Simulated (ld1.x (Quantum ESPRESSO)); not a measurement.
Before and after: TM potential for Np (Z = 93)

```json
{
  "Element": "Np",
  "Generator": "ld1.x (Quantum ESPRESSO) 7.5",
  "Type": "norm-conserving Troullier–Martins (Kleinman–Bylander form)",
  "Functional": "PBEsol",
  "Relativity": "scalar-relativistic",
  "Frozen core": "[Xe] 4f14 5d10",
  "Valence charge": "15",
  "Reference configuration": "5f4 6s2 6p6 6d1 7s2 7p0",
  "Partial waves": "6p (bound): rc 2.60 bohr; 6d (bound): rc 3.10 bohr; 5f (bound): rc 1.85 bohr; 6s (bound): rc 1.45 bohr",
  "Local potential": "the s channel",
  "Core correction": "none"
}
```

Occupied shells without a wave of their own: 7s. They enter only through the test configuration that unscreens the potential.

Change: wave 6s (bound): rc 1.45 bohr becomes 6s (bound): rc 1.34 bohr.

Cutoffs: the cutoffs (Ry, on a coarse ladder) from which the occupation-weighted sum of valence levels, in a spherical-Bessel basis at the reference potential, stays within 10 and 1 mRy of its value at 400 Ry; they do not see the model core or the augmentation charge, which bear on the density cutoff. Errors are all-electron minus pseudo energies relative to the spin-unpolarised reference configuration.

Question: How do hardness, ghosts and transferability respond?

Answer: The potential gets harder (90 Ry and 110 Ry → 90 Ry and 140 Ry); of the 7 tests that both files solve, the error grows in 5 and shrinks in 0 by more than 15 % and 0.3 meV (median size 89.6 → 113.6 meV); the range in which the f phases agree widens (upper end 1.3 → 4.5); neither file shows a bound ghost. A smaller radius makes the pseudo-wave follow the all-electron one further in, where it bends more sharply, so more plane waves are needed. That the errors move this way runs against the usual rule that smaller radii transfer better.

```tsv
quantity	base	changed
cutoff, loose	90 Ry	90 Ry
cutoff, tight	110 Ry	140 Ry
bound ghosts	none	none
largest miss of a reference level, eV	0.07	0.09
error for 5f4 6s2 6p6 6d1 7s1 7p0, meV [ΔE 6.86 eV]	-90	-114
error for 5f4 6s2 6p6 6d1 7s0 7p0, meV [ΔE 19.09 eV]	-229	-290
error for 5f4 6s2 6p6 6d0 7s0 7p0, meV [ΔE 37.41 eV]	-315	-398
error for 5f4 6s2 6p6 6d1.5 7s1.5 7p0, meV [ΔE 1.04 eV]	-34	-43
error for 5f4 6s2 6p6 6d0 7s2 7p0, meV [ΔE 5.41 eV]	-8.2	-8.6
error for 5f3 6s2 6p6 6d1 7s2 7p0, meV [ΔE 9.63 eV]	+118	+124
error for 5f4 6s2 6p6 6d1 7s0 7p2, meV [ΔE 6.83 eV]	-59	-102
s: phases at 3.36 bohr within 0.05 rad from the reference energy up to (Ry; the scan ends near 5)	-0.3	-0.4
p: phases at 3.36 bohr within 0.05 rad from the reference energy up to (Ry; the scan ends near 5)	0.2	0.2
d: phases at 3.36 bohr within 0.05 rad from the reference energy up to (Ry; the scan ends near 5)	1.8	1.8
f: phases at 3.36 bohr within 0.05 rad from the reference energy up to (Ry; the scan ends near 5)	1.3	4.5
```

Base: The 7s level has no wave, so the channel is fitted at the deeper level alone: the likely source of the large errors. Changed file: The 7s level has no wave, so the channel is fitted at the deeper level alone: the likely source of the large errors.

Cost: of two timed runs behind this, the shorter took 4 s of wall time and the longer 4.1 s, on one thread (processor not recorded).
